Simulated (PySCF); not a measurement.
Cost against size for one kind of job: GIAO PBE0/pcSseg-1 NMR shielding, non-relativistic, gas phase in PySCF 2.14.0, density-fitted response routines; work: shieldings, ring-centre shieldings, charges and field gradients. Hardware: one thread of an Arm Neoverse V2, no GPU, shared host. Times come from a shared host and carry two figures at best.

```json
{"species (SMILES)": "C1=CCC[CH+]1", "atoms": "12", "electrons": "36", "basis functions": "120", "SCF cycles": "12", "wall time": "7.1 s"}
{"species (SMILES)": "Clc1ccncc1", "atoms": "11", "electrons": "58", "basis functions": "146", "SCF cycles": "14", "wall time": "12 s"}
{"species (SMILES)": "N#C[C@@H]1CO[C@@H](F)O1", "atoms": "12", "electrons": "60", "basis functions": "156", "SCF cycles": "14", "wall time": "?"}
{"species (SMILES)": "N#C[C@@H]1CO[C@H](F)O1", "atoms": "12", "electrons": "60", "basis functions": "156", "SCF cycles": "15", "wall time": "17 s"}
{"species (SMILES)": "CB(C)c1cccs1", "atoms": "17", "electrons": "66", "basis functions": "188", "SCF cycles": "14", "wall time": "22 s"}
{"species (SMILES)": "ClB1Oc2ccccc2O1", "atoms": "14", "electrons": "78", "basis functions": "197", "SCF cycles": "14", "wall time": "25 s"}
{"species (SMILES)": "N#CC[C@H]1[SiH2]O[SiH2]C1=O", "atoms": "16", "electrons": "82", "basis functions": "202", "SCF cycles": "16", "wall time": "38 s"}
{"species (SMILES)": "Cc1cn(CC(F)(F)F)nn1", "atoms": "17", "electrons": "84", "basis functions": "217", "SCF cycles": "14", "wall time": "39 s"}
{"species (SMILES)": "O=C[SiH2][C@H]1C=COC[Se]1", "atoms": "17", "electrons": "102", "basis functions": "224", "SCF cycles": "13", "wall time": "54 s"}
{"species (SMILES)": "CO/C=P\\C1CCCC1", "atoms": "22", "electrons": "78", "basis functions": "225", "SCF cycles": "15", "wall time": "39 s"}
{"species (SMILES)": "[SiH3]PC1CCCCC1", "atoms": "23", "electrons": "80", "basis functions": "225", "SCF cycles": "14", "wall time": "39 s"}
{"species (SMILES)": "C[C@@H]1C[C@H]([SiH3])P(C)C1", "atoms": "23", "electrons": "80", "basis functions": "225", "SCF cycles": "13", "wall time": "45 s"}
{"species (SMILES)": "O=C(O)c1csc(S(=O)(=O)[O-])c1", "atoms": "15", "electrons": "106", "basis functions": "233", "SCF cycles": "16", "wall time": "?"}
{"species (SMILES)": "Cc1cn([SiH2]C[SeH])cn1", "atoms": "19", "electrons": "102", "basis functions": "234", "SCF cycles": "12", "wall time": "?"}
```

Estimate the withheld figures.

`N#C[C@@H]1CO[C@@H](F)O1`: 17 s; `O=C(O)c1csc(S(=O)(=O)[O-])c1`: 45 s; `Cc1cn([SiH2]C[SeH])cn1`: 60 s.

With all rows, how does the wall time grow with the number of basis functions N?

A straight line through log(time) against log(N) has slope 2.9 between N = 120 and 234, and the rows scatter about it by a factor of about 1.2 (standard error of the fit). This is a fit to these rows, whose iteration counts differ, not the method's formal scaling.
